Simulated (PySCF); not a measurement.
Species: C₉H₁₄.
SMILES: `C=CC(=C)C1CCCC1`

A linear-response calculation (PySCF, def2-SVPD basis, gas phase, vertical, core orbitals frozen in the response) gave these numbers; the functional is withheld.

Orbital energies (eV): HOMO-3 -10.96, HOMO-2 -10.74, HOMO-1 -10.41, HOMO -8.42, LUMO 0.95, LUMO+1 2.34, LUMO+2 2.76.

| state | E (eV) | f | main configurations (H = HOMO, L = LUMO) |
| --- | --- | --- | --- |
| S1 | 5.77 | 0.514 | H→L (97%) |
| S2 | 6.89 | 0.0002 | H→L+1 (56%), H→L+3 (19%), H→L+2 (18%) |
| S3 | 7.04 | 0.0026 | H-4→L (45%), H-3→L (27%), H-1→L (18%) |
| S4 | 7.19 | 0.0079 | H-1→L (57%), H-3→L (14%) |
| S5 | 7.35 | 0.024 | H→L+2 (62%), H→L+1 (10%) |
| S6 | 7.55 | 0.047 | H→L+5 (35%), H→L+3 (24%), H-3→L (9%) |

Triplets (Tamm–Dancoff): T1 3.30 eV, H→L (93%); T2 5.02 eV, H-1→L (45%), H→L+7 (18%), H→L+5 (12%); T3 6.77 eV, H-4→L (48%), H-3→L (38%); T4 6.90 eV, H→L+1 (55%), H→L+2 (18%), H→L+3 (18%).

Vertical ionisation energy by ΔSCF with the same functional: 8.50 eV. Mean static polarisability: 107.2 au.

**Question.** Name the functional.
A. PBE0
B. PBE
C. wB97X-D
D. HF

**Answer.** C. wB97X-D is range-separated, 22% exact exchange at short range and 100% at long range (ω = 0.2 bohr⁻¹). In this run −ε(HOMO) = 8.42 eV differs from the ΔSCF value by -0.08 eV, and S1 differs from the orbital gap of 9.37 eV by -3.60 eV. The ratio −ε(HOMO)/IP is 0.99. Usual ranges for neutral molecules in this basis: 0.89 to 0.99 with wB97X-D, 0.5 to 0.7 with PBE, 0.7 to 0.83 with PBE0; with Hartree–Fock the ratio is 1 or more (Koopmans' value less the relaxation energy is the ΔSCF value).

The calculation used TDDFT wB97X-D/def2-SVPD, vertical, gas phase, core orbitals frozen in the response in PySCF 2.14.0, density-fitted response routines. The structure is a single PBE0-D3(BJ)/def2-SVP conformer in the gas phase; no vibrational or solvent corrections.

Cost: the TDDFT wB97X-D/def2-SVPD run behind this (23 atoms in its input) took 3.2 min of wall time on one thread (processor not recorded).
